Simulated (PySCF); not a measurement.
In(F)2(Cl)(HOMe) (CH₄ClF₂InO), SMILES OC.[In]([F])([Cl])[F] (of its parts, which are bonded in the computed structure), neutral, multiplicity 1. Atoms are numbered in the order given.

```xyz
10

In     0.1356     0.0318     0.3281
F     -0.2431     1.9507     0.3727
F      2.0036    -0.3958    -0.1553
Cl    -1.2133    -1.5073     1.4136
C     -0.3427     1.0916    -2.6757
O      0.0712    -0.0517    -1.9267
H      0.0329     2.0214    -2.2242
H     -1.4393     1.1074    -2.6599
H     -0.0035     0.9959    -3.7169
H      1.0345    -0.1869    -1.9942
```

Geometry: PBE0-D3(BJ)/def2-SVP. The structure was generated by enumeration; whether it is a known compound was not checked. The def2 effective core potentials stand for the cores of In; spin–orbit coupling is left out.

The numbers are results of PySCF with TDDFT-PBE/def2-SVPD, not measurements.

Vertical excitations. 

```csv
state,energy (eV),λ (nm),f,main pairs
S1,4.73,262,0.015,HOMO→LUMO 99 %
S2,4.79,259,0.012,HOMO−1→LUMO 99 %
S3,5.08,244,0.013,HOMO−2→LUMO 97 %
S4,5.36,231,0.027,"HOMO−3→LUMO 69 %, HOMO−4→LUMO 26 %"
S5,5.43,228,0.016,"HOMO−5→LUMO 65 %, HOMO−4→LUMO 29 %"
S6,5.48,226,0.038,"HOMO−4→LUMO 40 %, HOMO−5→LUMO 32 %, HOMO−3→LUMO 21 %"
S7,5.82,213,0.012,HOMO−6→LUMO 97 %
S8,6.56,189,0.019,"HOMO−9→LUMO 79 %, HOMO−7→LUMO 13 %"
S9,6.74,184,0.076,"HOMO−7→LUMO 40 %, HOMO−1→LUMO+1 28 %, HOMO−8→LUMO 18 %"
S10,6.83,181,0.052,"HOMO−8→LUMO 53 %, HOMO−7→LUMO 12 %, HOMO→LUMO+1 11 %, HOMO−9→LUMO 11 %"
T1,4.37,283,0,HOMO→LUMO 100 %
T2,4.46,278,0,HOMO−1→LUMO 100 %
T3,4.83,256,0,HOMO−2→LUMO 97 %
T4,4.97,249,0,HOMO−3→LUMO 94 %
```
Triplets are in the Tamm–Dancoff approximation, which puts them higher than full response would, so one can lie above its singlet here.
